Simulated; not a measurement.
Results of a calculation; reference values are marked as such.
All-electron atom: No I in [Rn] 5f14 7s2.

Level of theory: Dirac Kohn-Sham, PBE, spin-unpolarised, spherical densities, point nucleus (a radial shooting solver on a logarithmic mesh with Libxc functionals).

Energy parts (hartree):
part                       energy
total                 -36812.0660
kinetic                48536.8296
electron-nucleus      -98285.3457
Hartree                13520.6720
exchange-correlation    -584.2219

Orbitals (lengths in bohr, moments of r in powers of bohr):
orbital  occ.  eigenvalue (hartree)       <r^4>   <1/r>      <r^2>
1s1/2       2             -5512.366   1.095e-07   151.4  0.0001916
2s1/2       2             -1072.198  0.00001404   39.23   0.002774
2p1/2       2             -1036.326   7.768e-06   38.99   0.001864
2p3/2       4             -797.4599  0.00001799   25.71   0.003020
3s1/2       2             -279.0178   0.0005001   14.02    0.01808
3p1/2       2             -262.8878   0.0004166   13.87    0.01608
3p3/2       4             -206.3639   0.0007651   10.34    0.02210
3d3/2       4             -182.2566   0.0004709   10.24    0.01636
3d5/2       6             -171.6009   0.0005552   9.621    0.01792
4s1/2       2             -75.03753    0.009672   5.998    0.08222
4p1/2       2             -67.59027    0.009615   5.870    0.08105
4p3/2       4             -52.10928     0.01641   4.662     0.1064
4d3/2       4             -40.73436     0.01623   4.491     0.1031
4d5/2       6             -38.02690     0.01863   4.271     0.1107
4f5/2       6             -23.03751     0.01690   4.038    0.09902
4f7/2       8             -22.27655     0.01804   3.956     0.1025
5s1/2       2             -17.31012      0.1547   2.728     0.3329
5p1/2       2             -14.21648      0.1777   2.609     0.3539
5p3/2       4             -10.14185      0.3087   2.143     0.4657
5d3/2       4              -5.71316      0.4676   1.923     0.5581
5d5/2       6              -5.11726      0.5494   1.833     0.6039
5f5/2       6              -0.25411       4.471   1.301      1.348
5f7/2       8              -0.16853       6.151   1.252      1.503
6s1/2       2              -2.33668       3.869   1.124      1.631
6p1/2       2              -1.41853       6.425  0.9917      2.054
6p3/2       4              -0.81218       15.34  0.7802      3.114
7s1/2       2              -0.15250       428.3  0.3334      16.16

The highest occupied level is 7s1/2 at -4.150 eV. Summed over all electrons, <r^2> = 84.95 bohr^2, which gives a Langevin (diamagnetic) susceptibility term of -67.3 x 10^-6 cm^3/mol. The density falls to 0.001 e/bohr^3 at r = 4.95 bohr.

The run behind this took 0.27 s of wall time on one thread (processor not recorded).
